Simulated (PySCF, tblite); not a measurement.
Chloroform, CHCl3.
Bonds: Cl1–C2, C2–Cl3, C2–Cl4. Hydrogens: H5 on C2.

The geometry is computed with GFN2-xTB (gas phase).

(1) What internal coordinates does the optimisation give?

Results:

(1) 
| bond | length (pm) |
| --- | --- |
| Cl1–C2, C2–Cl3, C2–Cl4 | 176.9 |
| C2–H5 | 109.1 |

Bonds in one row agree within 1 pm and their mean is given. A selection of angles:
| angle | degrees |
| --- | --- |
| Cl1–C2–Cl3 | 110.2 |
| Cl1–C2–H5 | 108.7 |

All 3 C–Cl bonds measure 1.769 Å.

Point group: C3v (tolerance 0.08 Å). No frequency check.

---

Compound: C₂HO (doublet state).
Numbering: `[CH:1]=[C:2]=[O:3]` (hydrogens: H4 on C1)

Structure optimised with GFN2-xTB, isolated species. This method treats the open shell by occupation alone, without spin polarisation.

List the bond lengths and angles at this level.

| bond | length (Å) | order |
| --- | --- | --- |
| C1=C2 | 1.249 | double |
| C2=O3 | 1.178 | double |
| C1–H4 | 1.047 | single |

Orders are formal, as drawn. A selection of angles:
| angle | degrees |
| --- | --- |
| C2–C1–H4 | 180.0 |
| C1–C2–O3 | 180.0 |

Point group: C∞v (every atom within 0.08 Å of its image). Its GFN2-xTB frequencies are all real (lowest 279 cm⁻¹).

All values are computed, not measured.

---

Ag(CO)Cl, CAgClO (singlet state).
Bonds: Ag1–C2, Ag1–Cl4, C2–O3.

Level of theory: PBE0-D3(BJ)/def2-SVP geometry optimisation, gas phase, def2 core potentials past Kr in PySCF.

List the bond lengths and angles at this level.

```json
{"bond": "Ag1–C2", "length (bohr)": "3.784"}
{"bond": "Ag1–Cl4", "length (bohr)": "4.288"}
{"bond": "C2–O3", "length (bohr)": "2.129"}
```

A selection of angles:
```json
{"angle": "C2–Ag1–Cl4", "degrees": "179.7"}
{"angle": "Ag1–C2–O3", "degrees": "179.7"}
```

Point group: C∞v (every atom within 0.08 Å of its image). No PBE0-D3(BJ)/def2-SVP frequencies stand behind this structure, so it isn't proved a minimum.

---

[SnF3]- (charge -1).
Bonds: Sn1–F2, Sn1–F3, Sn1–F4.

Method used: PBE0-D3(BJ)/def2-SVP geometry optimisation, gas phase, def2 core potentials past Kr (PySCF).

List the bond lengths and angles at this level.

| bond | length (Å) |
| --- | --- |
| Sn1–F2, Sn1–F3, Sn1–F4 | 2.003 |

Bonds in one row agree within 0.01 Å and their mean is given. A selection of angles:
| angle | degrees |
| --- | --- |
| F2–Sn1–F3 | 95.1 |

Sn1 (tin bonded to 3 F) is pyramidal (angles 95.1°, 94.9° and 94.8°, sum 284.8°, 1.05 Å off the plane of its three neighbours). All 3 F–Sn bonds measure 2.002 to 2.003 Å.

Point group: C3v (every atom within 0.08 Å of its image). No PBE0-D3(BJ)/def2-SVP frequencies stand behind this structure, so it isn't proved a minimum.

On one thread, Arm Neoverse V2, no GPU, shared host, this took 9.8 s wall. These figures are those of the optimisation.
